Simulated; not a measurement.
Two isomers of CH7FGeSi: A = `[F][GeH2][CH2][SiH3]`, B = `C[SiH2][GeH2][F]`.

Isolated molecules relaxed with PBE0-D4/def2-TZVP; ΔE leaves out vibrations. CCSD(T)/CBS adds triple-zeta CCSD(T) − MP2 to the extrapolated MP2 energy (def2 sets, frozen cores). DFT in def2-TZVPP. For Ge outer-core shells are correlated without core-valence functions, which leaves a few kJ/mol of doubt a bond. Scalar relativity is left out up to krypton. Each species was taken in one conformer, which may not be the lowest.

A:

```xyz
11

F     1.4442   -1.3454   -1.1924
Ge    1.1193    0.3711   -1.1197
C    -0.5775    0.5622   -0.1994
Si   -0.7898   -0.6202    1.2438
H     2.2880    0.9803   -0.3293
H     1.0978    0.8419   -2.5828
H    -0.6422    1.5917    0.1675
H    -1.3905    0.4180   -0.9157
H    -0.9760   -2.0091    0.7591
H     0.4074   -0.5636    2.1242
H    -1.9806   -0.2269    2.0446
```

B:

Z-matrix (Å, degrees):
```
C
Si 1 1.871
H 1 1.092 2 110.2
H 1 1.092 2 110.9 3 -119.8
H 1 1.092 2 110.7 3 120.0
Ge 2 2.386 1 109.9 3 57.6
H 2 1.488 1 111.3 3 -62.1
H 2 1.490 1 111.6 3 177.0
F 6 1.756 2 105.5 1 -51.1
H 6 1.542 2 114.7 1 63.6
H 6 1.540 2 115.9 1 -167.1
```

(1) Which is lower in electronic energy at CCSD(T)/CBS, and by how much? (Best estimate.)

(2) Give E(B) − E(A) in kcal/mol with PBE0-D4, PBE-D4, CCSD/def2-TZVPP, B2PLYP, ωB97M-V, r2SCAN-D4, HF/def2-TZVPP. (Best estimate.)

Largest T1 diagnostic: 0.012.

## Answers

(1) The program gave: B, by 2.6 kcal/mol.

(2) Computed: PBE0-D4 -5.4, PBE-D4 -6.4, CCSD/def2-TZVPP -2.2, B2PLYP -3.7, ωB97M-V -3.2, r2SCAN-D4 -4.8, HF/def2-TZVPP -2.2. None reverses the order clearly.

From PBE to PBE0 (25 % exact exchange), in def2-TZVPP and without D4, E(B) − E(A) moves by +1.1 kcal/mol.

Wall-clock times of runs on species here (11 atoms): PBE-D4/def2-TZVPP single point (2 runs), 1.4 to 2.3 s each; PBE0-D4/def2-TZVPP single point (2 runs), 1.9 to 2.8 s each; wB97M-V/def2-TZVPP single point (2 runs), 6 to 11 s each; B97M-V/def2-TZVPP single point, 10 s; CCSD(T)/def2-TZVPP single point (2 runs), 44 s to 2.6 min each; PBE0-D4/def2-TZVP vibrational analysis, 2.4 min. They ran on 4 threads of Arm Neoverse V2 or Intel Xeon 6975P-C (where recorded). Some hosts were shared with other jobs. The program was a development build.
